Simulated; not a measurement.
A set of 12 reactions (substitution), with CCSD(T)/CBS values in kJ/mol:

```csv
reaction,ΔE
`C=Cc1ccco1` + HBr → `Brc1ccco1` + `C=C`,65.2
`CCCO[SiH3]` + `[SiH3]OBS` → `CSBO[SiH3]` + `CCO[SiH3]`,7.2
`CC(C)=C=S` + `CO[Si](N)(F)Cl` → `CN[Si](F)(Cl)OC` + `CC=C=S`,52.1
`BCC=C=NC` + H₂S → `BCS` + `C=C=NC`,13.7
`FB(F)C(F)(F)F` + `[OH][GeH3]` → `FC(F)(F)[O][GeH3]` + `FBF`,-24.7
`CB(C)O` + `CN[SiH]([SiH3])Cl` → `CN(C)[SiH]([SiH3])Cl` + `CBO`,72.2
`C[CH]1[AlH][SiH2]1` + `[SiH3]BN[SiH3]` → `CN([SiH3])B[SiH3]` + `[CH2]1[AlH][SiH2]1`,20.5
`[CH3][SbH][CH2]N` + `CCO` → `CCOCN` + `[CH3][SbH2]`,18.2
`CNBOCF` + `C[O][GeH]([OH])[F]` → `C[O][GeH]([F])[O]C` + `NBOCF`,20.4
`FCCCS` + `OBCl` → `SCOBCl` + `CCF`,52.6
`COC(F)CCl` + HCl → `ClCCl` + `COCF`,55.3
`BCO[SiH3]` + NH₃ → `NCO[SiH3]` + BH₃,48.1
```

Gas-phase electronic energies from the program, PBE0-D4/def2-TZVP geometries. CCSD(T)/CBS adds triple-zeta CCSD(T) − MP2 to the extrapolated MP2 energy (def2 sets, frozen cores). This one scheme is used for every species. DFT in def2-TZVPP. B3LYP here is the variant with VWN-RPA as its local correlation; programs differ in this. def2 core potentials past Kr. For Br, Ge, Sb outer-core shells are correlated without core-valence functions, which leaves a few kJ/mol of doubt a bond. Scalar relativity is left out up to krypton. Each species was taken in one conformer, which may not be the lowest.

**Question.** Give the mean, mean absolute and largest difference (level minus CCSD(T)/CBS, kJ/mol) for: PBE-D4, PBE0-D4, B3LYP-D4, ωB97M-V, PBE, r2SCAN, PBE0, B3LYP, HF/def2-TZVPP, SCS-MP2/def2-TZVPP, CCSD(T)/def2-TZVPP, HF/def2-QZVPP, MP2/def2-QZVPP, SCS-MP2/def2-QZVPP. (Estimate.)

**Answer.** The program gave:
```
             level  mean  mean absolute  largest
            PBE-D4  -1.4            4.0     -9.5
           PBE0-D4  -1.1            2.7     -7.3
          B3LYP-D4  -3.2            4.0    -10.0
           ωB97M-V  -2.3            2.5    -11.4
               PBE  -1.8            5.0    -12.8
            r2SCAN  -1.4            4.0     -9.1
              PBE0  -1.5            3.5    -10.3
             B3LYP  -3.8            5.4    -13.7
     HF/def2-TZVPP  -7.3            9.2    -31.5
SCS-MP2/def2-TZVPP  -2.6            2.9     -6.9
CCSD(T)/def2-TZVPP  -1.6            2.8     -8.0
     HF/def2-QZVPP  -7.2            9.1    -30.9
    MP2/def2-QZVPP   1.0            1.9      5.5
SCS-MP2/def2-QZVPP  -1.6            1.9     -4.3
```

The largest T1 diagnostic in the set is 0.016, for `CC=C=S` (customary mark 0.02).

CCSD(T)/CBS is a level of theory with its own doubt, and the functionals carry their triple-zeta basis error, so these figures describe this set and don't rank the functionals.

Wall times of runs on species here (2 to 16 atoms): PBE-D4/def2-TZVPP single point (48 runs), 0.2 to 14 s each on 2 to 8 threads, plus one NVIDIA H100 GPU for 3 of the runs; B97M-V/def2-TZVPP single point (34 runs), 0.55 to 23 s each on 2 to 8 threads, plus one NVIDIA H100 GPU for one of the runs; PBE0-D4/def2-TZVP relaxation (48 runs), 0.6 s to 1.7 min each on 2 to 8 threads, plus one NVIDIA H100 GPU for 4 of the runs; PBE0-D4/def2-TZVP vibrational analysis (34 runs), 1.5 s to 9.1 min each on 2 to 8 threads, plus one NVIDIA H100 GPU for one of the runs. They ran on various AMD EPYC, Arm Neoverse and Intel Xeon processors (where recorded). Some hosts and some GPUs were shared, and the program was a development build.
